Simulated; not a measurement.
Results of a calculation; reference values are marked as such.
Tm IV, configuration [Xe] 4f11 5f1 (not the ground configuration). Code: a radial shooting solver on a logarithmic mesh with Libxc functionals. Model: scalar-relativistic Kohn-Sham, PW91, spin-unpolarised, spherical densities, finite nucleus; Fermi nuclear charge, rms radius 5.2256 fm.

Normalised radial functions P(r) = r R(r), r in bohr:

r,4p
0.002172,0.0128
0.002967,0.0216
0.004054,0.0363
0.005538,0.0606
0.007566,0.0998
0.01034,0.1606
0.01412,0.2499
0.01929,0.3698
0.02635,0.5074
0.036,0.6192
0.04958,0.6164
0.06774,0.3854
0.09254,-0.1143
0.1264,-0.7020
0.1727,-0.9196
0.2359,-0.3516
0.3223,0.7766
0.4404,1.5583
0.6016,1.3973
0.8219,0.7173
1.123,0.2104
1.534,0.0320
2.112,0.0019
2.886,0.0000
3.943,0.0000
5.386,0.0000
7.358,0.0000
10.05,0.0000
13.73,0.0000

4p: eigenvalue -375.22 eV, 2 radial nodes at r = 0.0871, 0.262 bohr, <r> = 0.527 bohr, 90 % of the charge inside 0.766 bohr.

Cost: the calculation behind this took 0.15 s of wall time on one thread (processor not recorded).
